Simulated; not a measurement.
Reactions of C$_{2}$H$_{8}$OSi, SMILES `CO[SiH2]C`.

Gas-phase electronic energies from the program, PBE0-D4/def2-TZVP geometries. CCSD(T)/CBS is the MP2 limit (def2-TZVPP, def2-QZVPP) plus CCSD(T) − MP2 in def2-TZVPP, frozen cores. This one scheme is used for every species. DFT in def2-TZVPP. For Br outer-core shells are correlated without core-valence functions, which leaves a few kJ/mol of doubt a bond. Scalar relativity is left out up to krypton. Each species was taken in one conformer, which may not be the lowest.

| reaction | PBE0-D4 (kJ/mol) | ωB97M-V (kJ/mol) | PBE-D4 (kJ/mol) | MP2/CBS(def2) (kJ/mol) |
| --- | --- | --- | --- | --- |
| `CO[SiH2]C` + `OB(O)[SiH3]` → `CO[SiH](C)O` + `OB[SiH3]` | 16 | 11 | 18 | 8 |
| `CO[SiH2]C` + `S[SiH2]Cl` → `CO[SiH2]S[SiH2]Cl` + CH₄ | -79 | -75 | -79 | -84 |
| `CO[SiH2]C` + PH₃ → `CO[SiH2]P` + CH₄ | -29 | -20 | -32 | -25 |
| `CO[SiH2]C` + `C[SiH](N)Br` → `C[SiH2]C` + `CO[SiH](N)Br` | -7 | -8 | -7 | -7 |
| `CO[SiH2]C` + `N[SiH2]F` → `CO[SiH2]N[SiH2]F` + CH₄ | -70 | -73 | -67 | -76 |
| `CO[SiH2]C` + `NC(F)S` → `CO[SiH2]S` + `CC(N)F` | -93 | -93 | -88 | -98 |
| `CO[SiH2]C` + `C#[C][AlH][F]` → `C[SiH2][AlH][F]` + `C#COC` | 208 | 239 | 197 | 258 |

(1) Give the CCSD(T)/CBS values in the same order. (An estimate is asked.)

Largest T1 diagnostic: 0.014, for `OB[SiH3]`.

## Answers

(1) Computed: 9, -77, -24, -8, -75, -96, 246 kJ/mol.

Wall times of runs on species here: PBE0-D4/def2-TZVP vibrational analysis (14 runs), 1.7 s to 2.8 min each. They ran on 2 to 4 threads of various AMD EPYC and Arm Neoverse processors (where recorded), plus one NVIDIA H100 GPU for one of the runs. Some shared hosts and GPUs; development build.
